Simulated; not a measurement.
Q: These are the eigenvalues of the occupied orbitals of an atom or ion with whole-number occupations (eV). All-electron calculation, Dirac Kohn-Sham, relativistic LDA (MacDonald-Vosko exchange, VWN5 correlation), spin-unpolarised, spherical densities, finite nucleus; Fermi nuclear charge, rms radius of each element as measured or else 0.836 A^(1/3) + 0.57 fm. Program: a radial shooting solver on a logarithmic mesh with Libxc functionals.

orbital  eigenvalue
1s1/2     -141646.7
2s1/2     -27907.44
2p1/2     -27056.06
2p3/2     -21311.04
3s1/2     -7738.010
3p1/2     -7340.567
3p3/2     -5984.324
3d3/2     -5360.099
3d5/2     -5097.425
4s1/2     -2547.321
4p1/2     -2361.605
4p3/2     -1989.086
4d3/2     -1695.552
4d5/2     -1628.508
4f5/2     -1240.931
4f7/2     -1221.961
5s1/2     -1063.223
5p1/2     -983.3631
5p3/2     -873.8079
5d3/2     -751.4905
5d5/2     -732.6445

Which element is it, and in what charge state? The configuration may be excited. Open shells, if any, fill j = l - 1/2 first.

A: Z = 100, fermium, charge +26: Fm26+ in [Xe] 4f14 5d6. The list shows which subshells hold electrons but not how many an open one holds; the 1s level, -5205.4 hartree, gives Z - s = 102.0 by -(Z - s)^2/2, which with screening and relativity narrows Z to a few neighbours, and the depths of the outer levels then fix element, charge and occupations together.

The run behind this needed 0.14 s of wall time on one thread (processor not recorded).
